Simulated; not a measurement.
Starting geometry of a relaxation: Ge2H6O2 (intended: SMILES [OH][GeH2][GeH2][OH]), every atom displaced at random, sigma 0.45 A.

```xyz
10

O      1.8479     0.7758     0.2838
Ge     0.9479    -0.8252    -1.0841
Ge    -0.8094    -0.1593    -0.6877
O     -1.2437     1.2171     0.6845
H      1.6707     1.5236     0.7046
H     -0.0946    -1.6519     1.0867
H      1.9063    -1.4137    -0.8135
H     -1.2141    -1.3934    -0.1978
H     -0.8555     0.3699    -1.5950
H     -2.1556     1.5572     1.6183
```
Charge 0, spin multiplicity 1.

Task: Where does a relaxation with PBE0/def2-TZVP, restricted take it?

Result: After 33 energy evaluations the energy has fallen by 19.38 eV and the intended bonds are there. Against the start: Newly counted as bonds: O1–Ge2 (2.29 → 1.78 Å), Ge2–H6 (2.55 → 1.54 Å), O4–H10 (1.35 → 0.96 Å). The end point (C1): very flat minimum (lowest mode 16 cm⁻¹; its symmetry is not resolved).

Final geometry:
```xyz
10

O      1.8798     0.5942     0.7832
Ge     1.2153    -0.8236    -0.0672
Ge    -1.0985    -0.1686    -0.4525
O     -1.0425     1.3251     0.5527
H      1.1645     1.2068     0.9925
H      1.3487    -2.0664     0.8337
H      2.0290    -1.0347    -1.3559
H     -2.1895    -1.1090     0.1019
H     -1.4689     0.2169    -1.9005
H     -1.8380     1.8595     0.5118
```

Bonds are judged by distance (1.2 times the sum of covalent radii, 1.32 for bridging hydrogen, 1.5 where pieces are held stiffly; atoms across a flat four-ring of two O, N, S or halogen bridges, and doubly bridged s-block atoms, are not joined).
